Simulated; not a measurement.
Reading a saddle point

A first-order saddle point of CH6Cl2OSi, closed shell, PBE0-D4/def2-TZVP, with one imaginary mode of 1327i cm⁻¹:

```csv
atom,x (Å),y (Å),z (Å)
Si1,0.1045,-1.0100,-0.7258
H2,1.3250,-1.3794,0.3852
Cl3,1.2956,-1.8346,-2.2003
Cl4,-1.1728,-2.2943,0.2703
H5,-0.8677,-0.3020,-1.5940
H6,1.1079,-0.3585,0.7072
O7,0.4986,0.4817,0.1979
C8,-0.4035,1.4856,0.6612
H9,-1.1245,1.6822,-0.1334
H10,-0.9271,1.1400,1.5535
H11,0.1640,2.3892,0.8781
```

Program: an electronic-structure code. Basis: def2-TZVPP and def2-QZVPP. Cores are frozen in the correlated methods. Extrapolation: Hartree–Fock as exp(−7.88 √X), correlation as X^−2.97.

(1) Which contacts change along the imaginary mode, and what lies on either side? (Judge from chemistry; the calculation decides.)

(2) Which side is lower, and how far does the saddle lie above each? (To be estimated.)

No T1 diagnostic of these runs exceeds 0.011.

Results:

(1) By the calculation: The step is SiH₂Cl₂ ([Cl][SiH2][Cl]) + CH₄O ([CH3][OH]) → CH₄Cl₂OSi ([CH3][O][SiH]([Cl])[Cl]) + H₂, with the molecules in contact on both sides. Shortening one way: Si1–O7, H2–H6; lengthening the same way: Si1–H2, H6–O7.
| pair | one side (Å) | saddle (Å) | other side (Å) |
| --- | --- | --- | --- |
| Si1–O7 | 2.75 | 1.80 | 1.62 |
| H2–H6 | 2.85 | 1.09 | 0.75 |
| Si1–H2 | 1.47 | 1.69 | 4.61 |
| H6–O7 | 0.96 | 1.16 | 2.60 |

(2) Computed: The side with Si1–O7, H2–H6 short is lower by 74.6 kJ/mol; the saddle lies 224.5 kJ/mol above it and 149.9 kJ/mol above the other (CCSD(T) at an estimated basis limit (MP2 extrapolated from triple and quadruple zeta, plus CCSD(T) − MP2 in triple zeta); electronic energies).

Labels in which every atom is bracketed show which atoms are joined, not bond orders.

For scale, one of the runs: CCSD(T)/def2-TZVPP, 272 basis functions, launched by `dft run in.yaml --threads 8 --pin off --events-out ev --progress --plain --max-ram 19148MiB`. The run took 34 s on 8 CPU threads of an Intel Xeon 6975P-C (shared host), with 7.5 GiB of host memory at its peak.
